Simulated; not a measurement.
Fe(1,2-C2B9H11)(CO)3 (C5H11B9FeO3), 29 atoms. Hardware: 2 threads of AMD EPYC 7R13 on a shared host and a share (18 GiB) of an NVIDIA H100 80GB HBM3.

Correlated methods freeze 22 core orbitals; core or outer-core shells of Fe are correlated, in sets that lack core-valence functions. Single mean-field runs in def2-TZVP are fitted with def2-universal-jkfit.

Problem. How many basis functions does each of these runs have, and roughly what does it cost? PBE-D4/def2-TZVP, charge 1 doublet, energy, from earlier orbitals; HF/def2-TZVP, charge 1 doublet at the geometry of the charge 0 singlet, energy, from earlier orbitals; RPA@PBE/def2-SVP, charge 0 singlet, energy, from earlier orbitals; r2SCAN-D4/def2-TZVP, charge 1 doublet at the geometry of the charge 0 singlet, energy, from earlier orbitals; B97M-V/def2-TZVP, charge 1 doublet at the geometry of the charge 0 singlet, energy, from earlier orbitals; PBE0-D4/def2-SVP, charge 0 singlet, energy with a search over starts; PBE-D4/def2-TZVP, charge -1 doublet at the geometry of the charge 0 singlet, energy, from earlier orbitals; r2SCAN-D4/def2-TZVP, charge -1 doublet at the geometry of the charge 0 singlet, energy, from earlier orbitals; r2SCANh-D4/def2-TZVP, charge 0 triplet, energy, from earlier orbitals; RPA@PBE/def2-SVP, charge 0 triplet, energy, from earlier orbitals; HF/STO-3G, charge 0 singlet, energy; HF/def2-TZVP, charge 0 triplet, energy, from earlier orbitals.

Solution. Other jobs shared the machine, so times can vary by a factor of up to 3. A dash marks memory too small to be measured apart from the calling script's.

| run | functions | fitting or Cholesky vectors | wall time | peak host memory (GiB) |
| --- | --- | --- | --- | --- |
| HF/STO-3G, charge 0 singlet, energy | 114 | 1621 | 1.7 s | – |
| RPA@PBE/def2-SVP, charge 0 singlet, energy, from earlier orbitals | 324 | 3301 | 4.5 s | 1.9 |
| PBE-D4/def2-TZVP, charge 1 doublet, energy, from earlier orbitals | 638 | 1743 | 4.9 s | 1.1 |
| HF/def2-TZVP, charge 1 doublet at the geometry of the charge 0 singlet, energy, from earlier orbitals | 638 | 1743 | 7 s | 1.1 |
| RPA@PBE/def2-SVP, charge 0 triplet, energy, from earlier orbitals | 324 | 3301 | 7.5 s | 1.9 |
| r2SCAN-D4/def2-TZVP, charge 1 doublet at the geometry of the charge 0 singlet, energy, from earlier orbitals | 638 | 1743 | 8.5 s | 1.4 |
| HF/def2-TZVP, charge 0 triplet, energy, from earlier orbitals | 638 | 1743 | 11 s | 1.1 |
| PBE0-D4/def2-SVP, charge 0 singlet, energy with a search over starts | 324 | 3671 | 12 s | – |
| PBE-D4/def2-TZVP, charge -1 doublet at the geometry of the charge 0 singlet, energy, from earlier orbitals | 638 | 1743 | 12 s | 1.3 |
| B97M-V/def2-TZVP, charge 1 doublet at the geometry of the charge 0 singlet, energy, from earlier orbitals | 638 | 1743 | 12 s | 1.8 |
| r2SCANh-D4/def2-TZVP, charge 0 triplet, energy, from earlier orbitals | 638 | 1743 | 14 s | 1.4 |
| r2SCAN-D4/def2-TZVP, charge -1 doublet at the geometry of the charge 0 singlet, energy, from earlier orbitals | 638 | 1743 | 20 s | 1.4 |
